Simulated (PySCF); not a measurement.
PySCF input for silacyclobutane (C3H8Si), SMILES C1CC[SiH2]1, PBE/def2-TZVP. Geometry: B3LYP-D3(BJ)/def2-SVP.

```python
import numpy as np
from pyscf import gto, scf, dft, lo
from pyscf.data import radii
from pyscf.prop.polarizability import rks as pol

mol = gto.M(
    atom='''
    C     1.33514250   -0.18310170   -0.00000000
    C     0.39860013    0.15298559   -1.20472193
    Si   -1.06152190   -0.05649505    0.00000001
    C     0.39860015    0.15298559    1.20472192
    H     2.29714037    0.35685045   -0.00000001
    H     1.57114052   -1.25998581   -0.00000000
    H     0.50777825    1.20565903   -1.51376088
    H     0.50573409   -0.48102854   -2.09648130
    H    -1.64993714   -1.42956946    0.00000001
    H    -2.17811854    0.93715765    0.00000001
    H     0.50777827    1.20565904    1.51376087
    H     0.50573412   -0.48102852    2.09648130
    ''',
    basis='def2-TZVP',
    charge=0,
    spin=0,
    symmetry=True,
    max_memory=1600,
    verbose=4,
)
mf = dft.RKS(mol, xc='pbe').density_fit(auxbasis='def2-universal-jkfit')
mf.grids.level = 3
mf.conv_tol = 1e-10
mf.max_cycle = 100
mf.kernel()
mf.analyze()

# [left out here: the lines that compute and print the populations, bond orders and multipoles]
```

It prints:

```
[...]
MO #107 (A" #40), energy= 1.88516162937396 occ= 0
MO #108 (A" #41), energy= 1.94628900337144 occ= 0
MO #109 (A' #68), energy= 1.95733113202334 occ= 0
MO #110 (A" #42), energy= 1.98274998685678 occ= 0
MO #111 (A' #69), energy= 2.05638810184342 occ= 0
MO #112 (A' #70), energy= 2.08521345534302 occ= 0
MO #113 (A" #43), energy= 2.13746054780254 occ= 0
MO #114 (A' #71), energy= 2.16502428013927 occ= 0
MO #115 (A" #44), energy= 2.20784197847747 occ= 0
MO #116 (A' #72), energy= 2.22595888282208 occ= 0
MO #117 (A" #45), energy= 2.2800001118164 occ= 0
MO #118 (A' #73), energy= 2.29578167799563 occ= 0
MO #119 (A' #74), energy= 2.3449881411062 occ= 0
MO #120 (A" #46), energy= 2.38432522235199 occ= 0
MO #121 (A' #75), energy= 2.40037969987317 occ= 0
MO #122 (A' #76), energy= 2.43609311885489 occ= 0
MO #123 (A" #47), energy= 2.45299662599612 occ= 0
MO #124 (A' #77), energy= 2.46746484436096 occ= 0
MO #125 (A' #78), energy= 2.51075316107425 occ= 0
MO #126 (A' #79), energy= 2.5372648445873 occ= 0
MO #127 (A' #80), energy= 2.56793539128213 occ= 0
MO #128 (A" #48), energy= 2.58044744617316 occ= 0
MO #129 (A" #49), energy= 2.6038720262181 occ= 0
MO #130 (A' #81), energy= 2.63281623000235 occ= 0
MO #131 (A' #82), energy= 2.69620430067532 occ= 0
MO #132 (A" #50), energy= 2.70483972293307 occ= 0
MO #133 (A' #83), energy= 2.7233057989976 occ= 0
MO #134 (A' #84), energy= 2.78656965208797 occ= 0
MO #135 (A" #51), energy= 2.80958894721317 occ= 0
MO #136 (A' #85), energy= 2.8269661250485 occ= 0
MO #137 (A" #52), energy= 2.91352579562326 occ= 0
MO #138 (A" #53), energy= 2.97847855601941 occ= 0
MO #139 (A' #86), energy= 2.98896735318659 occ= 0
MO #140 (A" #54), energy= 3.04895802670693 occ= 0
MO #141 (A' #87), energy= 3.05079296914036 occ= 0
MO #142 (A' #88), energy= 3.12133805211406 occ= 0
MO #143 (A' #89), energy= 3.17850285814999 occ= 0
MO #144 (A" #55), energy= 3.17980616090278 occ= 0
MO #145 (A" #56), energy= 3.21307650843704 occ= 0
MO #146 (A' #90), energy= 3.23161907782811 occ= 0
MO #147 (A' #91), energy= 3.25263662364498 occ= 0
MO #148 (A" #57), energy= 3.28081586774394 occ= 0
MO #149 (A' #92), energy= 3.31781818835245 occ= 0
MO #150 (A' #93), energy= 3.32953749699227 occ= 0
MO #151 (A" #58), energy= 3.35939048270856 occ= 0
MO #152 (A" #59), energy= 3.38242443430619 occ= 0
MO #153 (A" #60), energy= 3.4949265338502 occ= 0
MO #154 (A' #94), energy= 3.50634631228992 occ= 0
MO #155 (A' #95), energy= 3.54164535417668 occ= 0
MO #156 (A" #61), energy= 3.58047696434954 occ= 0
MO #157 (A' #96), energy= 3.62019836809637 occ= 0
MO #158 (A' #97), energy= 3.75351185315463 occ= 0
MO #159 (A" #62), energy= 3.82028556405017 occ= 0
MO #160 (A' #98), energy= 3.84503678329077 occ= 0
MO #161 (A" #63), energy= 3.9031573085801 occ= 0
MO #162 (A' #99), energy= 3.93578523648181 occ= 0
MO #163 (A" #64), energy= 4.01680752303684 occ= 0
MO #164 (A' #100), energy= 4.06174273569751 occ= 0
MO #165 (A" #65), energy= 4.21497216514862 occ= 0
MO #166 (A" #66), energy= 4.25088970796364 occ= 0
MO #167 (A' #101), energy= 4.32739253117781 occ= 0
MO #168 (A' #102), energy= 4.34932701613367 occ= 0
MO #169 (A' #103), energy= 4.42473545666568 occ= 0
MO #170 (A" #67), energy= 4.75138144324877 occ= 0
MO #171 (A' #104), energy= 4.75291674572323 occ= 0
MO #172 (A' #105), energy= 6.09027576044677 occ= 0
MO #173 (A" #68), energy= 6.24510083824593 occ= 0
MO #174 (A' #106), energy= 6.54168020655915 occ= 0
MO #175 (A' #107), energy= 11.2726801420901 occ= 0
MO #176 (A' #108), energy= 21.9645537369843 occ= 0
MO #177 (A" #69), energy= 22.0254660802932 occ= 0
MO #178 (A' #109), energy= 22.1190667125398 occ= 0
 ** Mulliken pop on meta-lowdin orthogonal AOs  **
 ** Mulliken pop  **
pop of  0 C 1s            1.99985
pop of  0 C 2s            1.02121
pop of  0 C 3s            0.00191
pop of  0 C 4s            0.00050
pop of  0 C 5s            0.00002
pop of  0 C 2px           1.04751
pop of  0 C 2py           1.11818
pop of  0 C 2pz           0.99576
pop of  0 C 3px           0.00252
pop of  0 C 3py           0.00171
pop of  0 C 3pz           0.00173
pop of  0 C 4px           0.00039
pop of  0 C 4py           0.00035
pop of  0 C 4pz           0.00030
pop of  0 C 3dxy          0.00060
pop of  0 C 3dyz          0.00027
pop of  0 C 3dz^2         0.00084
pop of  0 C 3dxz          0.00102
pop of  0 C 3dx2-y2       0.00162
pop of  0 C 4dxy          0.00037
pop of  0 C 4dyz          0.00006
pop of  0 C 4dz^2         0.00035
pop of  0 C 4dxz          0.00011
pop of  0 C 4dx2-y2       0.00031
pop of  0 C 4f-3          0.00057
pop of  0 C 4f-2          0.00002
pop of  0 C 4f-1          0.00017
pop of  0 C 4f+0          0.00001
pop of  0 C 4f+1          0.00057
pop of  0 C 4f+2          0.00001
pop of  0 C 4f+3          0.00020
pop of  1 C 1s            1.99985
pop of  1 C 2s            1.07048
pop of  1 C 3s            0.00153
pop of  1 C 4s            0.00187
pop of  1 C 5s            0.00015
pop of  1 C 2px           1.14761
pop of  1 C 2py           1.12671
pop of  1 C 2pz           1.08356
pop of  1 C 3px           0.00194
pop of  1 C 3py           0.00153
pop of  1 C 3pz           0.00215
pop of  1 C 4px           0.00035
pop of  1 C 4py           0.00031
pop of  1 C 4pz           0.00029
pop of  1 C 3dxy          0.00010
pop of  1 C 3dyz          0.00060
pop of  1 C 3dz^2         0.00139
pop of  1 C 3dxz          0.00082
pop of  1 C 3dx2-y2       0.00113
pop of  1 C 4dxy          0.00016
pop of  1 C 4dyz          0.00048
pop of  1 C 4dz^2         0.00018
pop of  1 C 4dxz          0.00023
pop of  1 C 4dx2-y2       0.00025
pop of  1 C 4f-3          0.00018
pop of  1 C 4f-2          0.00005
pop of  1 C 4f-1          0.00047
pop of  1 C 4f+0          0.00010
pop of  1 C 4f+1          0.00010
pop of  1 C 4f+2          0.00085
pop of  1 C 4f+3          0.00006
pop of  2 Si 1s           1.99998
pop of  2 Si 2s           1.99956
pop of  2 Si 3s           1.08813
pop of  2 Si 4s           0.00329
pop of  2 Si 5s           0.00031
pop of  2 Si 2px          1.99978
pop of  2 Si 2py          1.99978
pop of  2 Si 2pz          1.99978
pop of  2 Si 3px          0.75210
pop of  2 Si 3py          0.84468
pop of  2 Si 3pz          0.69322
pop of  2 Si 4px          0.00695
pop of  2 Si 4py          0.00636
pop of  2 Si 4pz          0.00477
pop of  2 Si 5px          0.00077
pop of  2 Si 5py          0.00048
pop of  2 Si 5pz          0.00065
pop of  2 Si 6px          0.00011
pop of  2 Si 6py          0.00008
pop of  2 Si 6pz          0.00010
pop of  2 Si 3dxy         0.00577
pop of  2 Si 3dyz         0.00124
pop of  2 Si 3dz^2        0.00690
pop of  2 Si 3dxz         0.00727
pop of  2 Si 3dx2-y2      0.00419
pop of  2 Si 4dxy         0.00334
pop of  2 Si 4dyz         0.00029
pop of  2 Si 4dz^2        0.00147
pop of  2 Si 4dxz         0.00144
pop of  2 Si 4dx2-y2      0.00100
pop of  2 Si 4f-3         0.00032
pop of  2 Si 4f-2         0.00002
pop of  2 Si 4f-1         0.00010
pop of  2 Si 4f+0         0.00001
pop of  2 Si 4f+1         0.00049
pop of  2 Si 4f+2         0.00009
pop of  2 Si 4f+3         0.00083
pop of  3 C 1s            1.99985
pop of  3 C 2s            1.07048
pop of  3 C 3s            0.00153
pop of  3 C 4s            0.00187
pop of  3 C 5s            0.00015
pop of  3 C 2px           1.14761
pop of  3 C 2py           1.12671
pop of  3 C 2pz           1.08356
pop of  3 C 3px           0.00194
pop of  3 C 3py           0.00153
pop of  3 C 3pz           0.00215
pop of  3 C 4px           0.00035
pop of  3 C 4py           0.00031
pop of  3 C 4pz           0.00029
pop of  3 C 3dxy          0.00010
pop of  3 C 3dyz          0.00060
pop of  3 C 3dz^2         0.00139
pop of  3 C 3dxz          0.00082
pop of  3 C 3dx2-y2       0.00113
pop of  3 C 4dxy          0.00016
pop of  3 C 4dyz          0.00048
pop of  3 C 4dz^2         0.00018
pop of  3 C 4dxz          0.00023
pop of  3 C 4dx2-y2       0.00025
pop of  3 C 4f-3          0.00018
pop of  3 C 4f-2          0.00005
pop of  3 C 4f-1          0.00047
pop of  3 C 4f+0          0.00010
pop of  3 C 4f+1          0.00010
pop of  3 C 4f+2          0.00085
pop of  3 C 4f+3          0.00006
pop of  4 H 1s            0.88313
pop of  4 H 2s            0.00362
pop of  4 H 3s            0.00240
pop of  4 H 2px           0.00043
pop of  4 H 2py           0.00023
pop of  4 H 2pz           0.00017
pop of  5 H 1s            0.88162
pop of  5 H 2s            0.00348
pop of  5 H 3s            0.00239
pop of  5 H 2px           0.00018
pop of  5 H 2py           0.00054
pop of  5 H 2pz           0.00014
pop of  6 H 1s            0.87252
pop of  6 H 2s            0.00355
pop of  6 H 3s            0.00232
pop of  6 H 2px           0.00023
pop of  6 H 2py           0.00046
pop of  6 H 2pz           0.00016
pop of  7 H 1s            0.87331
pop of  7 H 2s            0.00346
pop of  7 H 3s            0.00238
pop of  7 H 2px           0.00016
pop of  7 H 2py           0.00025
pop of  7 H 2pz           0.00036
pop of  8 H 1s            1.08274
pop of  8 H 2s            0.00286
pop of  8 H 3s            0.00055
pop of  8 H 2px           0.00045
pop of  8 H 2py           0.00263
pop of  8 H 2pz           0.00004
pop of  9 H 1s            1.08168
pop of  9 H 2s            0.00300
pop of  9 H 3s            0.00062
pop of  9 H 2px           0.00167
pop of  9 H 2py           0.00142
pop of  9 H 2pz           0.00002
pop of  10 H 1s           0.87252
pop of  10 H 2s           0.00355
pop of  10 H 3s           0.00232
pop of  10 H 2px          0.00023
pop of  10 H 2py          0.00046
pop of  10 H 2pz          0.00016
pop of  11 H 1s           0.87331
pop of  11 H 2s           0.00346
pop of  11 H 3s           0.00238
pop of  11 H 2px          0.00016
pop of  11 H 2py          0.00025
pop of  11 H 2pz          0.00036
 [note: PySCF takes these on meta-Lowdin orbitals]
 ** Mulliken atomic charges  **
charge of    0C =     -0.19903
charge of    1C =     -0.44548
charge of    2Si =      0.56436
charge of    3C =     -0.44548
charge of    4H =      0.11001
charge of    5H =      0.11165
charge of    6H =      0.12076
charge of    7H =      0.12008
charge of    8H =     -0.08928
charge of    9H =     -0.08843
charge of   10H =      0.12076
charge of   11H =      0.12008
Dipole moment(X, Y, Z, Debye):  0.54570,  0.14482,  0.00000
Mulliken charges [-0.1588 -0.3076  0.1903 -0.3076  0.1069  0.1018  0.1079  0.1125 -0.033
 -0.0329  0.1079  0.1125] spin [0. 0. 0. 0. 0. 0. 0. 0. 0. 0. 0. 0.]
lowdin charges [-0.2813 -0.3616  0.2814 -0.3616  0.1247  0.1379  0.1383  0.1259 -0.0307
 -0.0372  0.1383  0.1259] spin [0. 0. 0. 0. 0. 0. 0. 0. 0. 0. 0. 0.]
meta_lowdin charges [-0.199  -0.4455  0.5644 -0.4455  0.11    0.1117  0.1208  0.1201 -0.0893
 -0.0884  0.1208  0.1201] spin [0. 0. 0. 0. 0. 0. 0. 0. 0. 0. 0. 0.]
IAO charges [-0.2602 -0.5473  0.7117 -0.5473  0.1384  0.1406  0.149   0.1487 -0.116
 -0.1153  0.149   0.1487] spin [0. 0. 0. 0. 0. 0. 0. 0. 0. 0. 0. 0.]
bond order C1-C2: Mayer 0.978, Wiberg (Lowdin) 1.203
bond order C1-Si3: Mayer 0.056, Wiberg (Lowdin) 0.363
bond order C2-Si3: Mayer 1.007, Wiberg (Lowdin) 1.116
bond order C1-C4: Mayer 0.978, Wiberg (Lowdin) 1.203
bond order C2-C4: Mayer -0.035, Wiberg (Lowdin) 0.210
bond order Si3-C4: Mayer 1.007, Wiberg (Lowdin) 1.116
bond order C1-H5: Mayer 0.944, Wiberg (Lowdin) 0.870
bond order C1-H6: Mayer 0.957, Wiberg (Lowdin) 0.855
bond order C2-H7: Mayer 0.937, Wiberg (Lowdin) 0.860
bond order C2-H8: Mayer 0.946, Wiberg (Lowdin) 0.885
bond order Si3-H9: Mayer 0.934, Wiberg (Lowdin) 0.927
bond order Si3-H10: Mayer 0.931, Wiberg (Lowdin) 0.938
bond order C4-H11: Mayer 0.937, Wiberg (Lowdin) 0.860
bond order C4-H12: Mayer 0.946, Wiberg (Lowdin) 0.885
dipole / D [0.5457 0.1448 0.    ] traceless quadrupole (Buckingham) / D A [[-1.6403 -0.0457 -0.    ]
 [-0.0457  0.9628  0.    ]
 [-0.      0.      0.6775]]
ESP charges [ 0.1603 -0.3974  0.3701 -0.3974 -0.0077  0.0263  0.1253  0.0961 -0.091
 -0.1058  0.1253  0.0961]
Isotropic polarizability 63.1490580162
Polarizability anisotropy 14.1620289112
```

The calculation finished and met its thresholds.

Cost: very roughly 80 core-seconds.
